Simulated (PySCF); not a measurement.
## Working with the constants of AtO

ROHF-CCSD(T) constants of AtO, ²Π (doublet), unpaired electrons π ↑ (basis At def2-SVP with ECP60, O def2-SVP; scalar-relativistic core potentials; PySCF 2.14; masses 209.9871 and 15.9949 u):

```
ωe              : 521.7 cm⁻¹
ωexe            : 3.96 cm⁻¹
Be              : 0.26063 cm⁻¹
αe              : 0.00219 cm⁻¹
D (centrifugal) : 2.6e-07 cm⁻¹
De to At + O    : 1.38 eV
```

**Question.** Give the vibrational terms G(v) and spacings up to v = 6.

**Answer.** G(v) = ωe(v+½) − ωexe(v+½)².

```csv
v,G(v) (cm⁻¹),G(v) − G(v−1),Bv (cm⁻¹)
0,259.9,,0.2595
1,773.6,513.8,0.2573
2,1279.5,505.9,0.2552
3,1777.4,497.9,0.2530
4,2267.5,490.0,0.2508
5,2749.6,482.1,0.2486
6,3223.7,474.2,0.2464
```

**Question.** How well does the Morse estimate ωe²/(4ωexe) reproduce De, and what is D0?

**Answer.** It gives 2.13 eV, 154 % of the computed De. D0 = De − G(0) = 1.38 − 0.03 = 1.35 eV.

Correlated steps freeze 5 core orbitals. Correlated levels converge slowly with the basis: in double zeta they bind strong bonds too weakly, by up to about 1 eV, and carry superposition errors of some tenths. These are scalar-relativistic numbers at best; spin–orbit coupling would shift them, the dissociation energy most. The state is the lowest determinant that a PBE0 search found; another state may lie lower at other levels.
